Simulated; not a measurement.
All-electron atom: Ra78+ in [Ne]. All-electron calculation, scalar-relativistic Kohn-Sham, PBEsol, spin-polarised, spherical densities, finite nucleus; Fermi nuclear charge, rms radius 5.7211 fm. Program: a radial shooting solver on a logarithmic mesh with Libxc functionals.

Normalised radial functions P(r) = r R(r), r in bohr:

r	1s	2s
0.001452	3.4756	1.3290
0.001745	3.9023	1.4834
0.002114	4.3788	1.6515
0.002541	4.8585	1.8144
0.003079	5.3713	1.9791
0.003701	5.8584	2.1217
0.004449	6.3197	2.2362
0.00539	6.7440	2.3074
0.006479	7.0613	2.3075
0.007851	7.2578	2.2095
0.009437	7.2769	1.9937
0.01134	7.0954	1.6328
0.01374	6.6679	1.0803
0.01652	6.0282	0.3763
0.02002	5.1510	-0.5215
0.02406	4.1726	-1.4873
0.02892	3.1497	-2.4680
0.03505	2.1451	-3.3760
0.04212	1.3373	-3.9924
0.05104	0.7160	-4.2378
0.06135	0.3381	-4.0305
0.07375	0.1335	-3.4296
0.08936	0.0403	-2.5385
0.1074	0.0098	-1.6444
0.1301	0.0016	-0.8744
0.1564	0.0002	-0.3899
0.188	0.0000	-0.1372

1s: eigenvalue -111924 eV, 0 radial nodes, <r> = 0.0146 bohr, 90 % of the charge inside 0.0268 bohr. 2s: eigenvalue -26523 eV, 1 radial node at r = 0.0180 bohr, <r> = 0.0604 bohr, 90 % of the charge inside 0.0939 bohr.

The calculation behind this took 0.08 s of wall time on one thread (processor not recorded).
